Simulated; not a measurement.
Input file:

```yaml
crystal:
  periodic: [false, false, false]
  atoms:
    - { symbol: Si, position_ang: [-1.4061, 0.6372, 0.4602] }
    - { symbol: O, position_ang: [-0.1149, -0.0858, 1.1985] }
    - { symbol: Al, position_ang: [0.7663, -0.9202, -0.1722] }
    - { symbol: S, position_ang: [2.4835, 0.2052, -1.3012] }
    - { symbol: H, position_ang: [-2.2378, 1.3771, 1.4563] }
    - { symbol: H, position_ang: [-0.9948, 1.6862, -0.5427] }
    - { symbol: H, position_ang: [-2.2946, -0.3162, -0.1919] }
    - { symbol: H, position_ang: [0.28627, -0.52638, 1.9891] }
    - { symbol: H, position_ang: [3.4129, -0.2215, -0.3644] }
basis:
  gaussian: { orbitals: "6-31G*" }
hamiltonian:
  xc: revpbe
  dispersion: d4
relax:
  f_tol: 0.02
  max_steps: 50
```

Run as:

```bash
$ dft run input.yaml --threads 2 --pin off --max-ram 3072MiB --backend cpu --events-out ev --progress --plain --runs-dir out
```

Hardware: 2 threads of Intel(R) Xeon(R) 6975P-C (Granite Rapids) (shared host).

Question: Roughly how long does this run take, and how much memory?

Answer: 29 s, with a peak of 0.17 GiB, for 34 ionic steps.
